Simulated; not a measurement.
Reaction (substitution at a C–S bond): `CC(C)S[SiH3]` + `[OH][GaH][F]` → `CC(C)[O][GaH][F]` + `[SiH3]S`

Isolated molecules relaxed with PBE0-D4/def2-TZVP; ΔE leaves out vibrations. CCSD(T)/CBS adds triple-zeta CCSD(T) − MP2 to the extrapolated MP2 energy (def2 sets, frozen cores). For Ga outer-core shells are correlated without core-valence functions, which leaves a few kJ/mol of doubt a bond. Scalar relativity is left out up to krypton. One conformer a species, not always the lowest.

`CC(C)S[SiH3]`:

```xyz
15

C    -0.730   -0.575    1.123
C     0.435   -0.399    0.169
C     1.762   -0.740    0.822
S     0.564    1.330   -0.449
Si   -1.098    1.419   -1.768
H    -0.617    0.080    1.990
H    -0.771   -1.610    1.477
H    -1.685   -0.343    0.649
H     0.296   -1.034   -0.710
H     1.742   -1.770    1.188
H     2.590   -0.638    0.120
H     1.953   -0.083    1.675
H    -0.967    2.701   -2.502
H    -2.410    1.390   -1.068
H    -1.063    0.273   -2.717
```

`[OH][GaH][F]`:

Z-matrix (Å, degrees):
```
Ga
O 1 1.771
F 1 1.746 2 111.1
H 1 1.545 2 128.8 3 180.0
H 2 0.959 1 114.5 3 -180.0
```

`CC(C)[O][GaH][F]`:

Cartesian coordinates in Å:
```
C -0.135 0.554 1.404
C 0.587 -0.375 0.448
C -0.316 -1.479 -0.069
O 1.174 0.348 -0.622
Ga 0.306 1.297 -1.832
F -1.448 1.336 -1.679
H 0.536 1.345 1.747
H -1.000 1.010 0.913
H -0.494 0.008 2.280
H 1.432 -0.834 0.977
H 0.228 -2.121 -0.765
H -1.184 -1.054 -0.582
H -0.681 -2.100 0.753
H 0.996 2.064 -2.974
```

`[SiH3]S`:

Z-matrix (Å, degrees):
```
Si
S 1 2.137
H 1 1.485 2 111.6
H 1 1.485 2 111.6 3 -122.0
H 1 1.482 2 104.8 3 119.0
H 2 1.344 1 94.7 3 60.9
```

```
             level  ΔE (eV)
CCSD(T)/def2-TZVPP     0.19
     HF/def2-QZVPP     0.09
```

(1) What does CCSD(T)/CBS give? (Estimate.)

Largest T1 diagnostic among the species: 0.015.

## Answers

(1) Computed: +0.24 eV. The listed levels differ from it by -0.05, -0.15 eV.

In def2-TZVPP, CCSD(T) changes the Hartree–Fock value by +0.11 eV (the triples alone add +0.02 eV) and MP2 changes it by +0.23 eV.

CCSD(T)/CBS has its own doubt, a few kJ/mol and more with outer-core shells, so smaller differences from it don't rank the levels.

Wall-clock times of runs on species here (5 to 15 atoms): PBE0-D4/def2-TZVPP single point (4 runs), 1.9 to 2.8 s each on 2 threads, plus one NVIDIA H100 GPU for 2 of the runs; MP2/def2-QZVPP single point (4 runs), 4 to 12 s each on 2 threads, plus one NVIDIA H100 GPU for 2 of the runs; PBE0-D4/def2-TZVP relaxation (4 runs), 7.5 to 20 s each on 2 threads, plus one NVIDIA H100 GPU for 2 of the runs; PBE0-D4/def2-TZVP vibrational analysis (2 runs), 28 to 46 s each on 2 threads. The processor was AMD EPYC 7R13 (where recorded). Some hosts and some GPUs were shared with other jobs. The program was a development build.
